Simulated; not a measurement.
Bh I, configuration [Rn] 5f14 6d5 7s2 (the NIST ground configuration). Calculated with a radial shooting solver on a logarithmic mesh with Libxc functionals: scalar-relativistic Kohn-Sham, BP86, spin-polarised, spherical densities, point nucleus; open shells are filled with parallel spins first (spin-orbit coupling, left out, can overturn this in heavy ions).

Unscreened Slater integrals over Kohn-Sham orbitals (cm^-1). They are taken over the spin-up orbitals.

integral,value
"F0(6d,6d)",91743
"F2(6d,6d)",47315
"F4(6d,6d)",31056
"F0(6d,7s)",77838
"G2(6d,7s)",30208
"F0(6d,5f)",117680
"F2(6d,5f)",32350
"F4(6d,5f)",15739
"G1(6d,5f)",12450
"G3(6d,5f)",10411
"G5(6d,5f)",8165.7
"F0(6d,6p)",109790
"F2(6d,6p)",50417
"G1(6d,6p)",54388
"G3(6d,6p)",33938
"F0(7s,7s)",70366
"F0(7s,5f)",90194
"G3(7s,5f)",3820.6
"F0(7s,6p)",86327
"G1(7s,6p)",9578.2
"F0(5f,5f)",238430
"F2(5f,5f)",120250
"F4(5f,5f)",79529
"F6(5f,5f)",58831
"F0(5f,6p)",172520
"F2(5f,6p)",70694
"G2(5f,6p)",37910
"G4(5f,6p)",29281
"F0(6p,6p)",147680
"F2(6p,6p)",80785

Derived for the open shells (J is the average intra-shell exchange parameter used in DFT+U). 6d: Racah B = F2/49 - 5 F4/441 = 613.5 cm^-1, C = 35 F4/441 = 2465 cm^-1, C/B = 4.02, F4/F2 = 0.656, J = (F2 + F4)/14 = 5598 cm^-1.

Cost: the calculation behind this needed 0.36 s (wall time) on one thread (processor not recorded).
